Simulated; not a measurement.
Reactions of B2Cl4 (`ClB(Cl)B(Cl)Cl`).

Calculated with an electronic-structure code (gas phase, PBE0-D4/def2-TZVP geometries, no zero-point term in ΔE). CBS: MP2 limit from def2 TZ/QZ plus the TZ coupled-cluster correction, frozen cores. This one scheme is used for every species. Functionals use def2-TZVPP. def2 core potentials past Kr. For Ge, I, Se outer-core shells are correlated without core-valence functions, which leaves a few kJ/mol of doubt a bond. Scalar relativity is left out up to krypton. One conformer a species, not always the lowest.

```csv
reaction,ωB97X-V (kJ/mol)
`ClB(Cl)B(Cl)Cl` + `[GeH3][I]` → `Cl[B](Cl)[GeH3]` + `ClB(Cl)I`,32
`ClB(Cl)B(Cl)Cl` + HCl → `ClB(Cl)Cl` + `ClBCl`,-88
`ClB(Cl)B(Cl)Cl` + `C[SeH]` → `ClB(Cl)[SeH]` + `CB(Cl)Cl`,-134
`ClB(Cl)B(Cl)Cl` + `OCC(F)(F)F` → `FC(F)(F)COB(Cl)Cl` + `ClBCl`,-137
`ClB(Cl)B(Cl)Cl` + `O[SiH2][GeH3]` → `OB(Cl)Cl` + `ClB(Cl)[SiH2][GeH3]`,-57
`ClB(Cl)B(Cl)Cl` + `[SiH3][GeH3]` → `[SiH3][GeH2][B](Cl)Cl` + `ClBCl`,-10
`ClB(Cl)B(Cl)Cl` + `C=C` → `C=CB(Cl)Cl` + `ClBCl`,-41
`ClB(Cl)B(Cl)Cl` + `COC` → `COB(Cl)Cl` + `CB(Cl)Cl`,-239
`ClB(Cl)B(Cl)Cl` + CH₄ → `CB(Cl)Cl` + `ClBCl`,-22
```

**Question.** Give the CCSD(T)/CBS values in the same order. (An estimate is asked.)

**Answer.** Computed: 23, -85, -137, -134, -55, -15, -40, -242, -19 kJ/mol.

Largest T1 diagnostic: 0.013, for `ClB(Cl)[SiH2][GeH3]`.

Wall-clock times of runs on species here: PBE0-D4/def2-TZVP vibrational analysis (20 runs), 1.5 s to 3.8 min each. They ran on 2 to 4 threads of various AMD EPYC, Arm Neoverse and Intel Xeon processors (where recorded), plus one NVIDIA H100 GPU for one of the runs. Some shared hosts and GPUs; development build.
